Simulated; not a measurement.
The plutonium ion Pu2+, configuration [Xe] 4f14 5d10 5f6 6s1.75 6p6 6d0.25 (fractional occupations, a model configuration). Calculated with a radial shooting solver on a logarithmic mesh with Libxc functionals: scalar-relativistic Kohn-Sham, TASK exchange with Perdew-Wang LDA correlation, spin-polarised, spherical densities, finite nucleus; open shells are filled with parallel spins first (spin-orbit coupling, left out, can overturn this in heavy ions); meta-GGA in the generalised Kohn-Sham scheme; Fermi nuclear charge, rms radius 5.8948 fm.

Unscreened Slater integrals over Kohn-Sham orbitals (hartree). They are taken over the spin-up orbitals.

\begin{tabular}{lr}
integral & value \\ \hline
F0(6d,6d) & 0.35195 \\
F2(6d,6d) & 0.18526 \\
F4(6d,6d) & 0.12341 \\
F0(6d,5f) & 0.43044 \\
F2(6d,5f) & 0.15170 \\
F4(6d,5f) & 0.083542 \\
G1(6d,5f) & 0.094313 \\
G3(6d,5f) & 0.070592 \\
G5(6d,5f) & 0.053167 \\
F0(6d,6p) & 0.40968 \\
F2(6d,6p) & 0.19578 \\
G1(6d,6p) & 0.21416 \\
G3(6d,6p) & 0.13484 \\
F0(6d,6s) & 0.42779 \\
G2(6d,6s) & 0.10734 \\
F0(5f,5f) & 0.69053 \\
F2(5f,5f) & 0.33911 \\
F4(5f,5f) & 0.21957 \\
F6(5f,5f) & 0.16047 \\
F0(5f,6p) & 0.57544 \\
F2(5f,6p) & 0.26234 \\
G2(5f,6p) & 0.18355 \\
G4(5f,6p) & 0.13397 \\
F0(5f,6s) & 0.65375 \\
G3(5f,6s) & 0.21333 \\
F0(6p,6p) & 0.52021 \\
F2(6p,6p) & 0.28426 \\
F0(6p,6s) & 0.56612 \\
G1(6p,6s) & 0.35331 \\
F0(6s,6s) & 0.63369 \\
\end{tabular}

Derived for the open shells (J is the average intra-shell exchange parameter used in DFT+U). 5f: F4/F2 = 0.647, F6/F2 = 0.473, J = (286 F2 + 195 F4 + 250 F6)/6435 = 0.02796 hartree. 6d: Racah B = F2/49 - 5 F4/441 = 0.002382 hartree, C = 35 F4/441 = 0.009794 hartree, C/B = 4.11, F4/F2 = 0.666, J = (F2 + F4)/14 = 0.02205 hartree.

The calculation behind this took 0.53 s of wall time on one thread (processor not recorded).
